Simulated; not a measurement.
Results of a calculation; reference values are marked as such.
All-electron atom: No75+ in [Ar] 3d9.

Code: a radial shooting solver on a logarithmic mesh with Libxc functionals. Model: scalar-relativistic Kohn-Sham, r2SCAN, spin-polarised, spherical densities, finite nucleus; open shells are filled with parallel spins first (spin-orbit coupling, left out, can overturn this in heavy ions); meta-GGA in the generalised Kohn-Sham scheme; Fermi nuclear charge, rms radius 5.9 fm (estimated from 0.836 A^(1/3) + 0.57 fm).

Energy parts (Ry):
part                        energy
total                  -61580.9636
kinetic                 78401.7577
electron-nucleus      -147159.5632
Hartree                  7890.4306
exchange-correlation     -713.5887

Orbitals (lengths in bohr, moments of r in powers of bohr; r(max) is where P^2 peaks; r(90%) holds 90 % of the orbital's charge):
orbital	occ.	eigenvalue (Ry)	<r>	r(90%)	<1/r>	r(max)
1s up	1	-11439.61	0.01161	0.0218	149.9	0.006630
1s down	1	-11439.61	0.01161	0.0218	149.9	0.006630
2s up	1	-2551.148	0.04855	0.0763	35.52	0.04077
2s down	1	-2550.581	0.04854	0.0763	35.53	0.04077
2p up	3	-2112.122	0.04673	0.0766	27.72	0.03604
2p down	3	-2111.612	0.04671	0.0766	27.73	0.03603
3s up	1	-935.6909	0.1232	0.181	13.25	0.1151
3s down	1	-934.9933	0.1233	0.181	13.24	0.1151
3p up	3	-813.7299	0.1286	0.192	11.12	0.1199
3p down	3	-813.0676	0.1287	0.192	11.11	0.1199
3d up	5	-730.0942	0.1168	0.179	10.16	0.09793
3d down	4	-729.2375	0.1169	0.179	10.16	0.09797

The highest occupied level is 3d down at -9921.8 eV. For comparison, the ionisation energy in NIST's Atomic Spectra Database is 9860 eV (theoretical). In exact Kohn-Sham theory the highest level is minus the ionisation energy, but local and semilocal functionals leave it too shallow, through self-interaction and a potential that decays too fast; potentials with the right tail come closer. Spin moment in Bohr magnetons: 1. The density falls to 0.001 e/bohr^3 at r = 0.45 bohr. The spin density at the nucleus is -122.8 e/bohr^3 (1s -13.1, 2s -459.5, 3s 349.7).

Cost: the calculation behind this took 0.14 s of wall time on one thread (processor not recorded).
